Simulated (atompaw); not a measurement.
# Ac (Z = 89) PAW (atompaw): all-electron and pseudo phase curves

atompaw 4.2.0.5 input, output lines left out:

```
Ac 89
LDA-PW scalarrelativistic loggrid 2001 logderivrange -5 5 251
7 7 6 5 0 0
7 0 1.5
7 1 0
6 2 1
5 3 0
0 0 0
c
c
c
c
c
v
v
c
c
c
c
v
v
c
c
c
v
c
v
3
3.00 2.55 2.40 2.45
n
n
y
0.95
n
y
0.25
n
custom polynom2 7 10 vanderbiltortho besselshape
4 0 troulliermartins
2.40
2.15
3.00
3.00
3.00
3.00
1.90
1.90
```

The phase is arctan(r·u′/u) with u = r·R(r), unwrapped; energies in Ry, scanned from -5 to 5 Ry. A pole is an energy at which the radial function vanishes at the test radius. The pseudo phase is shifted by a multiple of π to meet the all-electron one at the reference energy, and phase errors are pseudo minus all-electron; the curves can meet again beyond the range given. Levels narrower than the energy grid can be missing from the lists of poles.

```tsv
channel	radius (bohr)	reference energy (Ry)	poles, all-electron	poles, pseudo	unbroken range about the reference energy with phases within 0.05 rad	phase error 1 Ry above the reference energy (rad)
s	3.01	-0.47	-3.10, 2.81	-3.10, 2.87	the whole range	+0.002
p	3.01	-0.23	-1.33, 4.60	-1.33, 1.42	below 0.7	-0.070
d	3.01	-0.36	0.93	0.93, 4.37	below 2.8	-0.000
f	3.01	-0.21	0.04, 4.11	0.04, 4.23	the whole range	+0.000
```

Note: ghost state, extra bound levels that the all-electron valence spectrum of the same l lacks: s at -80.6 eV. A true bound ghost makes a file unfit for plane-wave use.

Phases in the s channel:

```tsv
E (Ry)	all-electron	pseudo
-5.00	1.388	1.388
-4.76	1.379	1.379
-4.52	1.368	1.368
-4.28	1.354	1.354
-4.04	1.333	1.333
-3.80	1.298	1.298
-3.56	1.211	1.211
-3.32	0.201	0.202
-3.08	-1.587	-1.587
-2.84	-1.698	-1.698
-2.60	-1.743	-1.743
-2.36	-1.774	-1.774
-2.12	-1.802	-1.801
-1.88	-1.830	-1.830
-1.64	-1.862	-1.862
-1.40	-1.901	-1.901
-1.16	-1.951	-1.951
-0.92	-2.021	-2.021
-0.68	-2.125	-2.125
-0.44	-2.294	-2.294
-0.20	-2.597	-2.597
0.04	-3.117	-3.116
0.28	-3.703	-3.701
0.52	-4.085	-4.083
0.76	-4.295	-4.293
1.00	-4.420	-4.418
1.24	-4.500	-4.498
1.48	-4.557	-4.554
1.72	-4.599	-4.596
1.96	-4.632	-4.629
2.20	-4.659	-4.656
2.44	-4.682	-4.679
2.68	-4.702	-4.699
2.92	-4.720	-4.716
3.16	-4.737	-4.733
3.40	-4.753	-4.748
3.64	-4.769	-4.763
3.88	-4.786	-4.778
4.12	-4.803	-4.794
4.36	-4.822	-4.810
4.60	-4.842	-4.828
4.84	-4.866	-4.848
```

Cost: the atompaw run behind this took 10 s (wall time) on one thread (processor not recorded).
